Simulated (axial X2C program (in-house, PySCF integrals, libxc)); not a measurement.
## NBkN⁺: the levels of the configuration f(δφ)4 f(π)0

Computed with an in-house all-electron X2C program for linear molecules (integrals from PySCF): two-component X2C with atomic mean-field Coulomb and Gaunt terms, basis N dyall-v3z, Bk dyall-v3z (cores contracted in-house). Orbitals come from Hartree–Fock averaged over the configuration Bk f(δφ)4 f(π)0; CI then distributes these electrons over the f(δφ), f(π) shells of Bk.

N–Bk–N held linear, both bonds 1.586 Å (near the minimum of the configuration average).

Active spinors (ω > 0):

```
shell    ω  ε (eV)                    character
f(δφ)  5/2  -13.18                    100% Bk f
f(δφ)  3/2  -12.98                     97% Bk f
f(δφ)  5/2  -11.83                    100% Bk f
f(δφ)  7/2  -11.56                    100% Bk f
 f(π)  1/2   -4.61  35% Bk p, 32% Bk f, 30% N p
 f(π)  3/2    2.94           74% Bk f, 20% Bk p
```

Lowest levels of this model:

| Ω | energy (cm⁻¹) | g∥ | configuration |
| --- | --- | --- | --- |
| 0 | 0 | 0.00 | 100% f(δφ)4 |
| 1 | 2644 | 3.91 | 100% f(δφ)4 |
| 2 | 5167 | 7.82 | 100% f(δφ)4 |
| 0 | 15575 | 0.00 | 100% f(δφ)4 |
| 5 | 16768 | 10.03 | 100% f(δφ)4 |
| 4 | 17213 | 7.21 | 100% f(δφ)4 |
| 6 | 19784 | 13.10 | 100% f(δφ)4 |
| 0 | 21621 | 0.00 | 99% f(δφ)4 |
| 5 | 21899 | 9.92 | 100% f(δφ)4 |
| 0 | 23264 | 0.00 | 100% f(δφ)4 |
| 1 | 23349 | 3.49 | 100% f(δφ)4 |
| 10 | 23517 | 20.07 | 100% f(δφ)4 |
| 4 | 23616 | 6.95 | 100% f(δφ)4 |
| 6 | 24039 | 12.87 | 100% f(δφ)4 |
| 7 | 25496 | 15.93 | 100% f(δφ)4 |
| 5 | 26029 | 10.20 | 100% f(δφ)4 |
| 3 | 26462 | 4.07 | 99% f(δφ)4 |
| 1 | 27264 | 3.61 | 99% f(δφ)4 |
| 2 | 27766 | 5.79 | 99% f(δφ)4 |

g∥ is the magnitude of 2⟨Lz + ge Sz⟩ for the +Ω component.

This point took 5.8 s on 1 thread of Arm Neoverse V2, on a shared host.

There is no dynamic correlation: spin–orbit spacings and, for f shells, spacings inside one term are the most reliable numbers, splittings between terms come out too wide, and energies between configurations are not reliable, so the lowest level need not be the ground state of the molecule. At most 6 roots were kept for each Ω > 0 (twice that for Ω = 0) within 3.5 eV of the lowest, so higher up levels can be missing between those listed; levels with Ω > 0 are doubly degenerate and listed once, Ω = 0 levels singly. Some active spinors are only partly of the character that their shell is named for, so the shell names and counts are nominal. States that fill the shells left empty in the average are placed too high. Along the bond the averaged SCF switches between close solutions, so this one may not be the lowest. The molecule was held linear; bending was not examined.
